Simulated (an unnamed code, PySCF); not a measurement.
H4Ge, charge -1, doublet, at the geometry of the source list (a state made from the parent by changing its charge; the spin is typed, not shown lowest) (a gas-phase anion, which may not be bound at this level). Base run: CASSCF(3,5)/STO-3G (PySCF).

Here is a job for PySCF.
```python
from pyscf import gto, scf, mcscf
import numpy

mol = gto.M(
    atom='''
Ge   -0.000100    0.000500    0.003800
H    -0.617300   -0.844500   -1.047400
H     0.543700   -0.864300    1.078700
H    -1.023700    0.914700    0.565000
H     1.097400    0.793700   -0.600100
''',
    basis='sto-3g',
    charge=-1,
    spin=1,
    verbose=4,
)

mf = scf.ROHF(mol)
mf.kernel()
mc = mcscf.CASSCF(mf, 5, 3)
mc.fix_spin_(ss=0.75)
mc.kernel()
occ = numpy.linalg.eigvalsh(mc.fcisolver.make_rdm1(mc.ci, mc.ncas, mc.nelecas))[::-1]
ss = mc.fcisolver.spin_square(mc.ci, mc.ncas, mc.nelecas)[0]
print('natural occupations', occ.round(4), ' <S^2>', round(ss, 4))
```

Programs used: unnamed code, PySCF; a row that names a program was run with it.

Variants of this job, named by their change:

```
change                                                ΔE vs base (kcal/mol)       natural occupations  <S^2> of the state        outcome
----------------------------------------------------  ---------------------  ------------------------  ------------------  -------------
base                                                                  0.000  1.98 1.00 0.02 0.00 0.00                0.75      converged
state_average = 2 states                                         (withheld)                         -                   -      converged
orbitals = fixed (CASCI)                                         (withheld)                (withheld)                0.75      converged
active space = 3 electrons, 4 orbitals                                0.029       1.98 1.00 0.02 0.00                0.75      converged
correction = SC-NEVPT2                                               -14.52  1.98 1.00 0.02 0.00 0.00                0.75      converged
conv_tol = 1e-5                                                       0.000  1.98 1.00 0.02 0.00 0.00                0.75      converged
code = unnamed; correction = SC-NEVPT2, all electrons                 -14.65                         -                   -      converged
fix_spin_ = off                                                       0.000  1.98 1.00 0.02 0.00 0.00                0.75      converged
active space = 9 electrons, 8 orbitals                                    -                         -                   -  not converged
code = unnamed                                                        -0.507                         -                   -      converged
active space = 7 electrons, 5 orbitals                           (withheld)                (withheld)                0.75      converged
```

Problem. Fill in the missing entries.

Solution. 
- state_average = 2 states, ΔE vs base (kcal/mol): 4.56
- orbitals = fixed (CASCI), ΔE vs base (kcal/mol): 6.75
- orbitals = fixed (CASCI), natural occupations: 1.98 0.99 0.03 0.00 0.00
- active space = 7 electrons, 5 orbitals, ΔE vs base (kcal/mol): -3.11
- active space = 7 electrons, 5 orbitals, natural occupations: 2.00 1.98 1.98 0.99 0.05

Active orbitals are taken around the Fermi level unless the row says otherwise; CASSCF can end in different local minima, and two programs can end on different orbitals. State-averaged rows give the lowest state.

Open shells are given as the SCF converged; they aren't shown to be the lowest states, and a large step between rows can be another state.

A gas-phase anion may not be bound at this level; its values then depend on the basis.
